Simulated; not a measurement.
Values are calculated unless marked as measured or tabulated.
Cn CVII, 6 electrons, occupied as [He] 2s2 2p2 (not the ground configuration). Code: a radial shooting solver on a logarithmic mesh with Libxc functionals. Model: Dirac Kohn-Sham, PBE, spin-unpolarised, spherical densities, finite nucleus; open shells fill j = l - 1/2 first; Fermi nuclear charge, rms radius 6.07 fm (estimated from 0.836 A^(1/3) + 0.57 fm).

Normalised radial functions P(r) = r R(r) (large component), r in bohr:

```
   r/bohr * 2p1/2 (the largest magnitude, 5.02, reaches the edge; | marks zero)
0.0004929 |   *
0.0005925 |    *
0.0007122 |     *
0.0008561 |     *
 0.001029 |      *
 0.001237 |       *
 0.001499 |         *
 0.001802 |          *
 0.002165 |            *
 0.002603 |              *
 0.003129 |                *
 0.003791 |                   *
 0.004557 |                      *
 0.005477 |                         *
 0.006584 |                             *
 0.007914 |                                 *
 0.009513 |                                      *
  0.01153 |                                           *
  0.01385 |                                               *
  0.01665 |                                                   *
  0.02002 |                                                     *
  0.02406 |                                                      *
  0.02892 |                                                    *
  0.03505 |                                               *
  0.04212 |                                        *
  0.05063 |                               *
  0.06086 |                      *
  0.07316 |             *
  0.08794 |       *
   0.1066 |  *
   0.1281 |*
    0.154 *
```

2p1/2: eigenvalue -52443 eV, 0 radial nodes, <r> = 0.0304 bohr, 90 % of the charge inside 0.0532 bohr.

Run time: the run behind this took 0.03 s on one thread (processor not recorded).
